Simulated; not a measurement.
Tl+, configuration [Hg] (the NIST ground configuration).

All-electron calculation, Dirac Kohn-Sham, PBEsol, spin-unpolarised, spherical densities, point nucleus. Program: a radial shooting solver on a logarithmic mesh with Libxc functionals.

Energy parts (hartree):
part                       energy
total                 -20283.1595
kinetic                23511.7017
electron-nucleus      -51248.5957
Hartree                 7829.9378
exchange-correlation    -376.2033

Orbitals (lengths in bohr, moments of r in powers of bohr):
| orbital | occ. | eigenvalue (hartree) | <r> |
|---|---|---|---|
| 1s1/2 | 2 | -3140.901 | 0.01632 |
| 2s1/2 | 2 | -558.9819 | 0.06806 |
| 2p1/2 | 2 | -536.5383 | 0.05590 |
| 2p3/2 | 4 | -460.6549 | 0.06469 |
| 3s1/2 | 2 | -133.6044 | 0.1770 |
| 3p1/2 | 2 | -123.4978 | 0.1674 |
| 3p3/2 | 4 | -106.6291 | 0.1835 |
| 3d3/2 | 4 | -89.97459 | 0.1595 |
| 3d5/2 | 6 | -86.37188 | 0.1644 |
| 4s1/2 | 2 | -30.01293 | 0.3916 |
| 4p1/2 | 2 | -25.66304 | 0.3932 |
| 4p3/2 | 4 | -21.55828 | 0.4276 |
| 4d3/2 | 4 | -14.46627 | 0.4335 |
| 4d5/2 | 6 | -13.70061 | 0.4446 |
| 5s1/2 | 2 | -5.07156 | 0.8776 |
| 4f5/2 | 6 | -4.54232 | 0.4646 |
| 4f7/2 | 8 | -4.37328 | 0.4711 |
| 5p1/2 | 2 | -3.61097 | 0.9415 |
| 5p3/2 | 4 | -2.86524 | 1.036 |
| 5d3/2 | 4 | -0.88654 | 1.353 |
| 5d5/2 | 6 | -0.80521 | 1.407 |
| 6s1/2 | 2 | -0.60191 | 2.379 |
| 6p1/2 | 0 | -0.34095 | 2.977 |
| 6p3/2 | 0 | -0.28607 | 3.342 |

The highest occupied level is 6s1/2 at -16.379 eV. For comparison, the ionisation energy in NIST's Atomic Spectra Database is 20.428 eV (measured). In exact Kohn-Sham theory the highest level is minus the ionisation energy, but local and semilocal functionals leave it too shallow, through self-interaction and a potential that decays too fast; potentials with the right tail come closer. Summed over all electrons, <r^2> = 52.01 bohr^2, which gives a Langevin (diamagnetic) susceptibility term of -41.2 x 10^-6 cm^3/mol.

Cost: the run behind this took 0.2 s (wall time) on one thread (processor not recorded).
